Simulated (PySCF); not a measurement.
H₆BP (SMILES B.P), singlet, geometry from GFN2-xTB.

Here is a job for PySCF.
```python
from pyscf import gto, scf, dft, tdscf

mol = gto.Mole()
mol.atom = '''
    B     0.45981719    1.06059716    0.72814062
    H     1.59393083    0.79080725    0.97315268
    H     0.33490338    2.00020334    0.00663664
    H    -0.24359546    1.09609815    1.68885992
    P    -0.18166544   -0.41902272   -0.28767517
    H     0.41388956   -0.76162515   -1.49216851
    H    -1.48827397   -0.44559527   -0.75128539
    H    -0.18495869   -1.69753335    0.24922903
'''
mol.basis = '6-31g*'
mol.verbose = 3
mol.build()

mf = dft.RKS(mol)
mf.xc = 'lc_wpbe'
mf.kernel()
td = mf.TDA()
td.nstates = 5
td.kernel()
td.analyze()
```

Question: What total energy does PySCF with LC-WPBE/6-31G*, TDA give?

Answer: -369.6334 Eh

Question: Predict the number of basis functions from LC-WPBE/6-31G*, TDA.

Answer: 44

Question: What lowest excitation energy found does LC-WPBE/6-31G*, TDA give?

Answer: 8.95 eV

Question: Estimate the dipole moment that LC-WPBE/6-31G*, TDA returns for this input.

Answer: 4.29 D

Question: Predict the nuclear repulsion energy from LC-WPBE/6-31G*, TDA.

Answer: 59.9799 Eh
